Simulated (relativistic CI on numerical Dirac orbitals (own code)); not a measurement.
Radial Dirac CI calculation of Mt VIII: levels, rates and radial parameters.

Command:

```sh
python run_levels.py task.json out
```

Input:

```
atom Mt  Z=109  charge=7  electrons=102
nucleus A=277  rms_radius_fm=6.0196
hamiltonian dirac-coulomb  breit=on  qed=on  c_scale=1
orbitals kli  potential=per-configuration
slater_scale 1
correlation none
mixing on
configurations
  [Rn] 5f14 6d2
  [Rn] 5f14 6d 7s
  [Rn] 5f14 7s2
  [Rn] 5f14 6d 6f
  [Rn] 5f14 7s 7p
  [Rn] 5f14 6d 7p
  [Xe] 4f14 5d10 5f14 6s2 6p5 6d3
  [Rn] 5f14 6f 7s
  [Rn] 5f14 6f2
  [Rn] 5f14 7p2
  [Rn] 5f14 6d 6g
  [Rn] 5f14 6d 7d
  [Rn] 5f14 6d 8s
  [Rn] 5f14 5g 7s
  [Rn] 5f14 6f 7p
  [Rn] 5f14 5g2
  [Xe] 4f14 5d10 5f14 6s2 6p4 6d4
  [Rn] 5f13 6d 7s2
  [Rn] 5f14 6d 8p
  [Xe] 4f14 5d10 5f14 6s2 6p5 6d 7s2
  [Rn] 5f13 6d3
  [Rn] 5f14 5g 6d
  [Rn] 5f14 6g 7s
  [Rn] 5f14 6d 7f
  [Rn] 5f14 6g2
  [Rn] 5f14 5g 7p
  [Rn] 5f14 6d 9s
  [Rn] 5f13 6d2 7s
  [Xe] 4f14 5d10 5f14 6s2 6p5 6d2 7s
  [Rn] 5f13 6d 7s 7p
  [Rn] 5f14 6d 9p
  [Xe] 4f14 5d10 5f14 6s2 6p5 6d 7s 7p
  [Rn] 5f14 6g 7p
  [Rn] 5f14 5g 6f
  [Rn] 5f14 6f 6g
  [Xe] 4f14 5d10 5f14 6s2 6p5 6d 7p2
  [Rn] 5f14 5g 6g
end
```

Hardware: one thread of Intel Xeon Platinum 8488C, on a shared host. Rates were computed among at most 200 levels.

Q: How large is the problem, and how long does it take?

A: 1908 determinants at the lowest M give 1908 levels; 363 SCF iterations in all; about 6.3 s of CPU and 0.14 GiB at the peak.
